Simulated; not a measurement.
`CO[SiH](O)F` + `BO` → `BO[SiH](O)F` + CH₃OH  (ligand exchange at the Si–O bond)

Calculated with an electronic-structure code (gas phase, PBE0-D4/def2-TZVP geometries, no zero-point term in ΔE). CCSD(T)/CBS adds triple-zeta CCSD(T) − MP2 to the extrapolated MP2 energy (def2 sets, frozen cores). This one scheme is used for every species. DFT in def2-TZVPP. Each species was taken in one conformer, which may not be the lowest.

`CO[SiH](O)F`:

Z-matrix (Å, degrees):
```
C
O 1 1.412
H 1 1.091 2 108.1
H 1 1.095 2 111.2 3 -119.0
H 1 1.094 2 111.3 3 119.4
Si 2 1.623 1 125.5 3 -176.0
F 6 1.595 2 107.9 1 49.5
O 6 1.619 2 108.8 1 170.5
H 6 1.471 2 114.0 1 -68.9
H 8 0.958 6 118.6 2 -39.6
```

`BO`:

Cartesian coordinates in Å:
```
B 0.308 -0.042 -0.284
O -0.262 0.369 0.866
H 1.449 0.269 -0.463
H -0.318 -0.690 -1.080
H -1.177 0.094 0.961
```

`BO[SiH](O)F`:

Cartesian coordinates in Å:
```
B 1.167 0.948 -1.144
O -0.002 0.730 -0.502
Si -0.446 -0.289 0.691
O -1.580 -1.256 0.057
F -1.060 0.580 1.869
H 1.189 1.783 -2.001
H 2.143 0.312 -0.846
H 0.711 -1.016 1.239
H -2.122 -1.792 0.637
```

CH₃OH:

Z-matrix (Å, degrees):
```
C
O 1 1.409
H 1 1.097 2 112.4
H 1 1.090 2 107.0 3 -118.5
H 1 1.097 2 112.4 3 123.0
H 2 0.959 1 108.5 3 -61.6
```

```json
{"level": "r2SCAN0", "ΔE (kJ/mol)": "13.4"}
{"level": "MP2/def2-SVP", "ΔE (kJ/mol)": "23.0"}
```

Q: What does CCSD(T)/CBS give? (An estimate is asked.)

A: Computed: +12.7 kJ/mol. The listed levels differ from it by 0.7, 10.3 kJ/mol.

Largest T1 diagnostic among the species: 0.014.

In def2-TZVPP, CCSD(T) changes the Hartree–Fock value by +6.4 kJ/mol (the triples alone add +1.2 kJ/mol) and MP2 changes it by +6.9 kJ/mol. From BLYP to BHLYP (50 % exact exchange), in def2-TZVPP and without D4, ΔE moves by −3.4 kJ/mol.

CCSD(T)/CBS has its own doubt, a few kJ/mol and more with outer-core shells, so smaller differences from it don't rank the levels.

Wall times of runs on species here (5 to 10 atoms): PBE0-D4/def2-TZVPP single point (4 runs), 0.65 to 3 s each; CCSD(T)/def2-SVP single point (4 runs), 0.3 to 4.6 s each; PBE0-D4/def2-TZVP relaxation (4 runs), 3.9 to 66 s each; CCSD(T)/def2-TZVPP single point (4 runs), 2.5 s to 2.2 min each; PBE0-D4/def2-TZVP vibrational analysis (4 runs), 13 s to 2.1 min each. They ran on 2 to 4 threads of Arm Neoverse V2 (where recorded). Some hosts were shared, so the times are rough. The program was a development build.
